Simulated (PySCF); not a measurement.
A structure optimised at GFN2-xTB (Å):
```
atom  x, y, z in Å
F1     2.640   -0.737    1.092
C2     2.186   -0.040    0.015
F3     2.671   -0.695   -1.074
C4     0.683    0.012   -0.002
C5    -0.037   -1.173   -0.092
C6    -1.420   -1.140   -0.096
C7    -2.084    0.073   -0.010
C8    -1.366    1.254    0.076
C9     0.018    1.227    0.079
H10    2.656    0.955    0.042
H11    0.492   -2.111   -0.159
H12   -1.978   -2.061   -0.166
H13   -3.163    0.099   -0.009
H14   -1.883    2.199    0.140
H15    0.580    2.147    0.145
```

Charge 0, singlet.

Which heavy atoms are bonded, and with what formal order?

F1–C2 1.36 Å (single); C2–F3 1.36 Å (single); C2–C4 1.50 Å (single); C4–C5 1.39 Å (aromatic); C5–C6 1.38 Å (aromatic); C6–C7 1.38 Å (aromatic); C7–C8 1.38 Å (aromatic); C8–C9 1.38 Å (aromatic); C4–C9 1.39 Å (aromatic). Bonds to hydrogen (Å): C2–H10 1.10; C5–H11 1.08; C6–H12 1.08; C7–H13 1.08; C8–H14 1.08; C9–H15 1.08.

Write the SMILES.

`FC(F)c1ccccc1`, C7H6F2, (difluoromethyl)benzene. Among its features: benzene ring and C–F bond.

Which rings does it hold (smallest set)?

C4–C5–C6–C7–C8–C9 (6 members, 0.00 Å rms from planarity).

Describe the place of each heavy atom.

F1/F3: fluorine of a CF2 group; C2: CHF2 carbon; C4: substituted aromatic carbon; C5/C9: aromatic CH carbon; C6/C8: aromatic CH carbon; C7: aromatic CH carbon.

What is the arrangement about C5?

It has 3 neighbours (C4, C6, H11) and is planar (angles 120.7°, 119.9° and 119.4°, sum 360.0°, 0.00 Å off the plane of its three neighbours).

What is the arrangement about C2?

It has 4 neighbours (F1, F3, C4, H10) and is distorted tetrahedral (angles from 105.5° to 113.3°).

These are computed values.

Run time: the PBE0/pcSseg-1 NMR shielding run behind this (15 atoms in its input) took 25 s (wall time) on one thread (processor not recorded).
